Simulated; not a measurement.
Q: Species: the curium ion Cm+. Configuration: [Rn] 5f7 7s2. Calculated with a radial shooting solver on a logarithmic mesh with Libxc functionals: Dirac Kohn-Sham, PBEsol, spin-unpolarised, spherical densities, finite nucleus; open shells fill j = l - 1/2 first; Fermi nuclear charge, rms radius 5.8153 fm. Some entries of the table are withheld. Estimate them.

orbital  occ.  eigenvalue (eV)  <r> (bohr)
1s1/2       2        -128328.6     0.01281
2s1/2       2        -24372.43     0.05292
2p1/2       2        -23569.17     0.04255
2p3/2       4        -18832.58     0.05334
3s1/2       2        -6244.148      0.1380
3p1/2       2        -5870.668      0.1292
3p3/2       4        -4767.230      0.1486
3d3/2       4        -4172.322      0.1278
3d5/2       6        -3953.893      0.1334
4s1/2       2        -1637.610      0.2988
4p1/2       2              (1)         (2)
4p3/2       4              (3)         (4)
4d3/2       4        -897.5238      0.3287
4d5/2       6        -844.2457      0.3398
4f5/2       6              (5)      0.3250
4f7/2       8              (6)      0.3304
5s1/2       2        -378.6200      0.6142
5p1/2       2        -309.3906      0.6352
5p3/2       4        -236.0651      0.7151
5d3/2       4        -134.2068      0.7901
5d5/2       6        -123.2644      0.8179
6s1/2       2         -63.2304       1.348
6p1/2       2         -42.6906       1.499
6p3/2       4         -30.7328       1.746
5f5/2       6         -14.9034       1.210
5f7/2       1         -13.5103       1.248
7s1/2       2         -10.5241       3.473

A: 
(1) 4p1/2 eigenvalue (eV): -1465.697
(2) 4p1/2 <r> (bohr): 0.2962
(3) 4p3/2 eigenvalue (eV): -1171.746
(4) 4p3/2 <r> (bohr): 0.3338
(5) 4f5/2 eigenvalue (eV): -483.0563
(6) 4f7/2 eigenvalue (eV): -468.6704

Timing: the calculation behind this needed 0.28 s of wall time on one thread (processor not recorded).
